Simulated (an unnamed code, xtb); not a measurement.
# C2H8GeO: which of two isomers lies lower

Structure X: `[CH3][GeH]([CH3])[OH]`, a singlet. Structure Y: `C[CH2][GeH2][OH]`, a singlet. Both are isolated molecules in the gas phase, relaxed with B3LYP-D3(BJ)/def2-SVP; the shapes shown needn't be the lowest conformers.

X (Å):

```yaml
atoms:
  - { symbol: C, position_ang: [-1.6054, 0.5593, -0.4172] }
  - { symbol: C, position_ang: [1.5979, 0.4495, -0.8653] }
  - { symbol: Ge, position_ang: [0.0687, -0.2832, 0.1234] }
  - { symbol: O, position_ang: [0.2161, 0.1228, 1.8712] }
  - { symbol: H, position_ang: [-1.8127, 0.3627, -1.4802] }
  - { symbol: H, position_ang: [-2.4408, 0.1728, 0.1847] }
  - { symbol: H, position_ang: [-1.5367, 1.6471, -0.2654] }
  - { symbol: H, position_ang: [0.0166, -1.8273, -0.0353] }
  - { symbol: H, position_ang: [1.4962, 0.2299, -1.9399] }
  - { symbol: H, position_ang: [1.6399, 1.5412, -0.7317] }
  - { symbol: H, position_ang: [2.5466, 0.0161, -0.5133] }
  - { symbol: H, position_ang: [0.9797, -0.2937, 2.2905] }
```

Y (Å):

```xyz
12

C    -1.4740    0.1073   -1.1575
C    -1.4279   -1.3416   -0.6643
Ge   -0.0103   -2.3904   -1.5393
O     1.5644   -1.5379   -1.3596
H    -2.2439    0.6944   -0.6304
H    -0.5041    0.6069   -1.0058
H    -1.6991    0.1581   -2.2355
H    -2.3871   -1.8584   -0.8419
H    -1.2522   -1.3825    0.4246
H    -0.2087   -2.4472   -3.0656
H     0.0892   -3.8146   -0.9341
H     1.8849   -1.5389   -0.4485
```

Energies in hartree; the thermal terms are from B3LYP-D3(BJ)/def2-SVP harmonic frequencies (ideal gas, rigid rotor, one conformer each, 298.15 K, 1 atm) and include the zero-point energy:

|  | X | Y |
| --- | --- | --- |
| E, CCSD(T)/def2-SVP | −2231.049920 | −2231.036615 |
| E, MP2/def2-SVP | −2230.991540 | −2230.976873 |
| E, MP2/def2-TZVPP | −2231.594413 | −2231.574434 |
| zero-point energy | 0.093787 | 0.094067 |
| H(298 K) − E | 0.102404 | 0.101972 |
| G(298 K) − E | 0.062223 | 0.062964 |

Task: Correct the CCSD(T) difference for the basis set by the MP2 change, then work out ΔE, ΔE₀, ΔH and ΔG for X → Y in kJ/mol (1 Eh = 2625.50 kJ/mol) and the equilibrium ratio [Y]/[X].

Result: 1. Differences Y − X: CCSD(T) +0.013305, MP2 in the small set +0.014667, MP2 in the large set +0.019979 Eh.
2. ΔE = +0.013305 + (+0.019979 − (+0.014667)) = +0.018617 Eh = +48.88 kJ/mol.
3. ΔE₀ = ΔE + ΔZPE = +0.018617 + (+0.000280) Eh = +49.61 kJ/mol.
4. ΔH = ΔE + (−0.000432) Eh = +47.74 kJ/mol.
5. ΔG = ΔE + (+0.000741) Eh = +50.82 kJ/mol, so ΔS = (ΔH − ΔG)/T = −10.3 J/(mol K).
6. kT = 0.9442 mEh, so K = [Y]/[X] = exp(−ΔG/kT) = exp(−20.50) ≈ 1.2 × 10^−9.

Structure X is favoured at this temperature. An error of 4 kJ/mol in ΔG would change K by a factor of 5. The basis-set step is large, which makes the value less sure. GFN2-xTB gave ΔE the other sign. Mirror images and further conformers aren't counted.

As drawn, Y has 1 C–C, 1 Ge–H in place of 1 C–Ge, 1 C–H.

Other levels gave ΔE = −3.0 (GFN2-xTB); +43.2 (HF/STO-3G, GFN2-xTB geometries); +44.0 (r2SCAN-D4/def2-SVP, GFN2-xTB geometries); +37.8 (B3LYP-D3(BJ)/def2-SVP); +39.3 (HF/def2-SVP); +38.5 (MP2/def2-SVP); +34.9 (CCSD(T)/def2-SVP) kJ/mol. The correlated steps freeze 12 core orbitals; the filled d shell of Ge is correlated, in a basis made for valence electrons. Programs: unnamed code, xtb 6.7.1.

Wall time of the runs with 12 atoms in the input: unnamed code (12 runs), 0.47 s to 4.3 min each. They ran on 2 threads of AMD EPYC 7R43 (Zen 3). The hosts were shared with other jobs. The unnamed code was a development build.
